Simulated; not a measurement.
Program: an electronic-structure code.

Input file:

```yaml
crystal:
  lattice:
    - [6.16224, 0.0, 0.0]
    - [0.0, 6.16224, 0.0]
    - [0.0, 0.0, 6.16224]
  atoms:
    - { symbol: O, position: [0.5041026, 0.70549108, 0.08946337] }
    - { symbol: H, position: [0.43742007, 0.56561542, 0.06385764] }
    - { symbol: H, position: [0.4856897, 0.7697725, -0.05695579] }
    - { symbol: O, position: [0.12545165, 0.07888891, 0.06733092] }
    - { symbol: H, position: [0.11303704, 0.20000816, -0.0295226] }
    - { symbol: H, position: [0.15162916, -0.02207054, -0.0453318] }
    - { symbol: O, position: [0.01865418, 0.51639867, 0.92477618] }
    - { symbol: H, position: [0.06984531, 0.51521584, 0.78611023] }
    - { symbol: H, position: [-0.12539639, 0.5863751, 0.89904384] }
    - { symbol: O, position: [-0.00300568, 0.31535987, 0.48235193] }
    - { symbol: H, position: [0.12878084, 0.22804586, 0.4548562] }
    - { symbol: H, position: [-0.05247006, 0.33508014, 0.31897221] }
    - { symbol: S, position: [0.5855966, -0.04174891, 0.58746723] }
    - { symbol: H, position: [0.68235718, -0.1101416, 0.40054961] }
    - { symbol: H, position: [0.76192165, 0.05254498, 0.65067837] }
basis:
  ecutwfc: 420.0
kpoints:
  mp_grid: { grid: [1, 1, 1] }
hamiltonian:
  xc: pbe
scf:
  occupations: { method: fermi_dirac, width: 0.02 }
  lower_state_search: "off"
  max_iter: 84
md:
  timestep: 0.75
  n_steps: 25
  ensemble: nvt_langevin
  temperature: 1000.0
  initial_velocities: maxwell_boltzmann
  seed: 407698
  pressure: 1.0
```

Command:

```bash
$ dft run input.yaml --threads 1 --pin off --max-ram 3072MiB --backend cpu --events-out ev --progress --plain --runs-dir out
```

Question: Does this input run?

Answer: The program refused the input.

```
Error: invalid value for `md.pressure`: only applies to ensemble: npt_langevin — drop it or switch ensemble
```

Run time: the PBE dynamics run behind this (15 atoms in its input) lasted 0.02 s of wall time on one thread of Arm Neoverse V2. The host was shared with other jobs. The program was a development build.
